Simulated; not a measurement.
Reaction (cleavage of the Ge–Si bond): `CO[SiH2][GeH3]` + `CC#CS` → `CC#C[S][GeH3]` + `CO[SiH3]`

Isolated molecules relaxed with PBE0-D4/def2-TZVP; ΔE leaves out vibrations. CBS: MP2 limit from def2 TZ/QZ plus the TZ coupled-cluster correction, frozen cores. DFT in def2-TZVPP. B3LYP here is the variant with VWN-RPA as its local correlation; programs differ in this. For Ge outer-core shells are correlated without core-valence functions, which leaves a few kJ/mol of doubt a bond. Scalar relativity is left out up to krypton. Each species was taken in one conformer, which may not be the lowest.

```
             level  ΔE (kJ/mol)  difference from CCSD(T)/CBS
            PBE-D4        -29.5                          7.7
         r2SCAN-D4        -35.4                          1.8
           PBE0-D4        -32.8                          4.4
          B3LYP-D4        -37.4                         -0.2
           ωB97X-V        -37.0                          0.2
           ωB97M-V        -37.9                         -0.7
            B2PLYP        -41.2                         -4.0
               PBE        -29.2                          8.0
            r2SCAN        -35.4                          1.8
              PBE0        -32.7                          4.5
             B3LYP        -36.8                          0.4
     HF/def2-TZVPP        -50.2                        -13.0
    MP2/def2-TZVPP        -48.1                        -10.9
SCS-MP2/def2-TZVPP        -48.3                        -11.1
   CCSD/def2-TZVPP        -38.5                         -1.3
CCSD(T)/def2-TZVPP        -38.9                         -1.7
     HF/def2-QZVPP        -50.5                        -13.3
    MP2/def2-QZVPP        -47.2                        -10.0
SCS-MP2/def2-QZVPP        -47.7                        -10.5
      HF/CBS(def2)        -50.5                        -13.3
     MP2/CBS(def2)        -46.4                         -9.2
    CCSD/CBS(def2)        -36.8                          0.4
       CCSD(T)/CBS        -37.2                            0
```

Largest T1 diagnostic among the species: 0.012.

From PBE to PBE0 (25 % exact exchange), in def2-TZVPP and without D4, ΔE moves by −3.4 kJ/mol.

CCSD(T)/CBS has its own doubt, a few kJ/mol and more with outer-core shells, so smaller differences from it don't rank the levels.

Wall-clock times of runs on species here (8 to 12 atoms): PBE-D4/def2-TZVPP single point (4 runs), 2.4 to 2.8 s each; r2SCAN-D4/def2-TZVPP single point (4 runs), 4.3 to 6 s each; wB97X-V/def2-TZVPP single point (4 runs), 7.5 to 9.5 s each; wB97M-V/def2-TZVPP single point (4 runs), 10 to 14 s each; PBE0-D4/def2-TZVP relaxation (4 runs), 15 to 44 s each; CCSD(T)/def2-TZVPP single point (4 runs), 40 s to 3.8 min each. They ran on 2 to 4 threads of Arm Neoverse V1 or Arm Neoverse V2 (where recorded). Some hosts were shared, so the times are rough. The program was a development build.
